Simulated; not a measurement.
`NC[CH2][ZnH]` + CH₃NH₂ → `C[NH][ZnH]` + `CCN` at 700 K and 1 bar (ligand exchange at a Zn–C bond).

Computed with an electronic-structure code on PBE0-D4/def2-TZVP structures; ΔE is electronic, products minus reactants. CCSD(T)/CBS adds triple-zeta CCSD(T) − MP2 to the extrapolated MP2 energy (def2 sets, frozen cores). Scalar relativity is left out up to krypton. One conformer a species, not always the lowest. Close contacts that the SMILES don't draw, and that count in the energies: Zn···N 2.48 Å in `NC[CH2][ZnH]`.

```csv
species,CCSD(T)/CBS energy (Eh),H − E (kJ/mol),S (J/(mol·K))
`NC[CH2][ZnH]`,-1913.37699,304.0,429.8
CH₃NH₂,-95.75281,207.6,296.6
`C[NH][ZnH]`,-1874.12279,211.9,386.4
`CCN`,-135.01652,298.7,354.6
```

H − E and S are ideal-gas, rigid-rotor, harmonic terms from PBE0-D4/def2-TZVP, for one conformer and one mirror image of each species. 1 Eh = 2625.50 kJ/mol, R = 8.31446 J/(mol·K).

Problem. By hand: ΔE, ΔH, ΔS and ΔG.

Solution. ΔE = (-1874.12279) + (-135.01652) − (-1913.37699) − (-95.75281) = -0.00951 Eh = -25.0 kJ/mol. Δ(H − E) = 211.9 + 298.7 − 304.0 − 207.6 = -1.0, so ΔH = -26.0 kJ/mol. ΔS = 386.4 + 354.6 − 429.8 − 296.6 = 14.6 J/(mol·K). ΔG = -26.0 − 700 × (14.6)/1000 = -36.2 kJ/mol.

Problem. By hand: the equilibrium constant, and the temperature at which ΔG would vanish if ΔH and ΔS stayed fixed.

Solution. log₁₀ K = −ΔG/(RT ln 10) = 2.7. ΔH and −TΔS have one sign here, so there is no such temperature.

TΔS isn't small against ΔH here. A doubt of 5 kJ/mol in ΔE shifts log₁₀ K by 0.4 here. Other conformers and mirror images would add mixing entropy, several J/(mol·K) or more a flexible species. These are equilibria of isolated gas molecules and say nothing of rates. Largest T1 diagnostic: 0.015 (customary marks: 0.02 for closed shells, 0.045 for open ones).

Wall times of runs on species here (7 to 11 atoms): PBE0-D4/def2-TZVP relaxation (4 runs), 4.4 to 35 s each; PBE0-D4/def2-TZVP vibrational analysis (4 runs), 25 s to 2.6 min each. They ran on 2 to 4 threads of Intel Xeon Platinum 8581C or virtual AMD Turin (where recorded). Some hosts were shared, and the program was a development build.
